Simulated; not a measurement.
Reactions of C$_{2}$H$_{5}$IOSi, SMILES `C=C[SiH](O)I`.

Computed with an electronic-structure code on PBE0-D4/def2-TZVP structures; ΔE is electronic, products minus reactants. CCSD(T)/CBS adds triple-zeta CCSD(T) − MP2 to the extrapolated MP2 energy (def2 sets, frozen cores). This one scheme is used for every species, atoms too. Open shells (•) are unrestricted, without spin–orbit coupling. Spin–orbit coupling would lower the free atoms: a little for C, O, Si; strongly for I. Elements past krypton have def2 core potentials. Bonds to I are less sure, by a few kJ/mol each and by 10 to 20 or more in all where they break to atoms, as the def2 sets lack core-valence functions. Each species was taken in one conformer, which may not be the lowest.

(1) Order these by ΔE at CCSD(T)/CBS, lowest first. (An estimate is asked.)
A. `C=C[SiH](O)I` → 2 C• + 5 H• + I• + O• + Si•
B. `C=C[SiH](O)I` + H₂ → `O[SiH2]I` + ethylene
C. `C=C[SiH](O)I` + H₂ → `C=C[SiH2]O` + HI
D. `C=C[SiH](O)I` → `C=CI` + `O[SiH]`
E. `C=C[SiH](O)I` + `BC` → `CB[SiH](O)I` + ethylene
F. `C=C[SiH](O)I` + `C[SiH](O)O` → `C=C[Si@@H](O)O[Si@@H](C)O` + HI
G. `C=C[SiH](O)I` + `C[SiH2]O` → `C=CO[SiH2]C` + `O[SiH2]I`

Largest T1 diagnostic: 0.016, for `O[SiH]`.

Results:

(1) F (-35.4 kJ/mol), B (-7.3 kJ/mol), E (+17.1 kJ/mol), G (+73.2 kJ/mol), C (+83.8 kJ/mol), D (+331.8 kJ/mol), A (+3790.8 kJ/mol).

Wall-clock times of runs on species here (2 to 18 atoms): PBE0-D4/def2-TZVP relaxation (14 runs), 0.15 s to 1.9 min each on 2 to 4 threads, plus one NVIDIA H100 GPU for 2 of the runs; PBE0-D4/def2-TZVP vibrational analysis (11 runs), 0.15 s to 4 min each on 2 to 4 threads. They ran on various AMD EPYC and Arm Neoverse processors (where recorded). Some hosts and some GPUs were shared, and the program was a development build.
